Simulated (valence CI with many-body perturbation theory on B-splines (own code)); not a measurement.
Hyperfine factors and g values of At LXXX

Computed by valence CI with perturbative core correlation (CI+MBPT): four valence electrons over a frozen Dirac-Fock core [He], radial functions for each j: 11 s, 11 p, 10 d, 8 f, 5 g, 2 h, with the one-electron correlation potential Σ1, the two-electron term Σ2, the three-electron term Σ3, Breit, model QED; selected CI, second order for the rest, scaled by the run's own slope (own B-spline code, finite nucleus).

The last digits are not significant, and no measured levels were compared; by estimate large intervals hold to a few tenths of a per cent, small ones and those within an open d or f shell to about a per cent. Among the levels kept, up to 1100 cm⁻¹ of a level comes from second order outside the variational space, and about a tenth of that is noise between levels of different J, which matters for small intervals.

A/g_I is the dipole constant over the nuclear g factor μ/I (μ in nuclear magnetons, uniformly magnetised nucleus), B/Q the quadrupole constant per barn. Both hold the static response of the core; the bare values leave it out. Large factors of s and p1/2 electrons are usually good to 5 to 10 %; those of open d and f shells near neutrality can be off by tens of per cent, and small factors of p3/2, d and f electrons come from cancelling terms and can be off by a factor of two or in sign, in half-filled shells by more. B is blank for J = 1/2, where it vanishes, and for nearly pure S terms. Energies count from the lowest level. Levels with J = 0 are left out.

Levels are named by their leading jj configuration (3d3/2^4 stands for four electrons in 3d with j = 3/2), which in mixed levels can hold well under half, so a name can repeat and another be missing. Letters in brackets count levels of one name in rising energy.

```csv
Level,E (Ry),g,A/g_I (MHz),A/g_I bare,B/Q (MHz/b),B/Q bare
(2s^2 2p1/2 2p3/2) J=1,199.4,1.458,-2170000,-2130000,1350000,1350000
(2s^2 2p1/2 2p3/2) J=2,200.7,1.117,4830000,4830000,2600000,2610000
(2s 2p1/2^2 2p3/2) J=2,227.6,1.466,1.23e+07,1.22e+07,2630000,2640000
(2s 2p1/2^2 2p3/2) J=1,235.4,1.110,-9700000,-9530000,1460000,1470000
(2s^2 2p3/2^2) J=2,402.8,1.281,1340000,1370000,92700,92800
(2s 2p1/2 2p3/2^2) J=2 [a],424.6,1.536,8510000,8460000,277000,278000
(2s 2p1/2 2p3/2^2) J=3,428.0,1.279,1.10e+07,1.10e+07,-8140,-8190
(2s 2p1/2 2p3/2^2) J=1 [a],436.1,1.292,-1.23e+07,-1.22e+07,-586000,-587000
(2s 2p1/2 2p3/2^2) J=2 [b],436.6,1.031,-1040000,-962000,-195000,-195000
(2s 2p1/2 2p3/2^2) J=1 [b],437.1,1.270,2.95e+07,2.92e+07,356000,357000
(2p1/2^2 2p3/2^2) J=2,466.4,1.289,1260000,1320000,89900,90000
(2s 2p3/2^3) J=2,633.4,1.430,1.24e+07,1.23e+07,-2740000,-2740000
(2s 2p3/2^3) J=1,641.1,1.135,-9790000,-9620000,-1230000,-1230000
(2p1/2 2p3/2^3) J=1,667.6,1.458,-2260000,-2170000,-1350000,-1350000
(2p1/2 2p3/2^3) J=2,668.9,1.109,4810000,4830000,-2780000,-2790000
(2s^2 2p1/2 3s) J=1,1068.2,1.286,1.43e+07,1.43e+07,-17600,-17600
(2s^2 2p1/2 3p1/2) J=1,1076.1,0.618,1.01e+07,1.00e+07,-4060,-4060
(2s 2p1/2^2 3s) J=1,1094.1,1.976,2.93e+07,2.90e+07,5310,5310
(2s 2p1/2^2 3p1/2) J=1,1103.0,1.309,2.51e+07,2.48e+07,-7210,-7220
(2s^2 2p1/2 3p3/2) J=2,1137.1,1.134,4150000,4150000,830000,831000
(2s^2 2p1/2 3p3/2) J=1,1137.1,1.492,-3300000,-3270000,419000,419000
(2s^2 2p1/2 3d3/2) J=2,1142.7,0.732,4040000,4030000,165000,166000
(2s^2 2p1/2 3d3/2) J=1,1144.8,0.824,-3550000,-3540000,75700,76200
(2s^2 2p1/2 3d5/2) J=2,1158.5,1.286,-1830000,-1830000,177000,178000
(2s^2 2p1/2 3d5/2) J=3,1158.9,1.084,2650000,2640000,159000,160000
(2s 2p1/2^2 3p3/2) J=2,1163.5,1.472,1.10e+07,1.09e+07,790000,791000
(2s 2p1/2^2 3p3/2) J=1,1163.9,1.144,-1.09e+07,-1.08e+07,423000,424000
(2s 2p1/2^2 3d3/2) J=1,1169.0,0.476,-1.11e+07,-1.10e+07,75300,75800
(2s 2p1/2^2 3d3/2) J=2,1169.5,1.087,1.15e+07,1.14e+07,146000,147000
(2s 2p1/2^2 3d5/2) J=3,1184.5,1.314,7670000,7600000,152000,153000
(2s 2p1/2^2 3d5/2) J=2,1186.0,1.039,-7430000,-7360000,125000,126000
```

Cost: the calculation behind this took 1.8 min on one thread of Arm Neoverse V1. The host was shared with other jobs, which can slow a run.
